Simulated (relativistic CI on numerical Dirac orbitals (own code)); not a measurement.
## Radial parameters of Sg⁹⁵⁺

These numbers are calculated, not measured: Dirac-Coulomb-Breit CI, KLI orbitals optimised for each configuration, a model potential for QED, unscaled Slater integrals (own radial code, finite nucleus).

Slater integrals F^k, G^k are unscaled and averaged over j, outside the closed core [Ne]; ζ comes from projecting the Hamiltonian with its Breit term on Σ l·s of the shell.

- 3p: ζ(3p) = 1.2166e+07 cm⁻¹; <r>(3p) = 0.113, <r^2>(3p) = 0.015 (bohr units).
- 3d: ζ(3d) = 1.4078e+06 cm⁻¹; <r>(3d) = 0.1032, <r^2>(3d) = 0.01228 (bohr units).
- 4p: ζ(4p) = 4.9639e+06 cm⁻¹; <r>(4p) = 0.2148, <r^2>(4p) = 0.05291 (bohr units).

Averages of the first 10 configurations, taken without configuration mixing, which lowers the lowest level and can move excited configurations by several eV; other configurations of the list can lie among them:

```
Configuration  Parity  States  Average energy above the lowest level (eV)
           3s    even       2                                         0.2
           3p     odd       6                                      1796.4
           3d    even      10                                      3103.9
           4s    even       2                                      8156.3
           4p     odd       6                                      8887.6
           4d    even      10                                      9418.7
           4f     odd      14                                      9593.0
           5s    even       2                                     11724.5
           5p     odd       6                                     12089.1
           5d    even      10                                     12354.8
```

The calculation behind this took 1.1 s of wall time on one thread (processor not recorded).
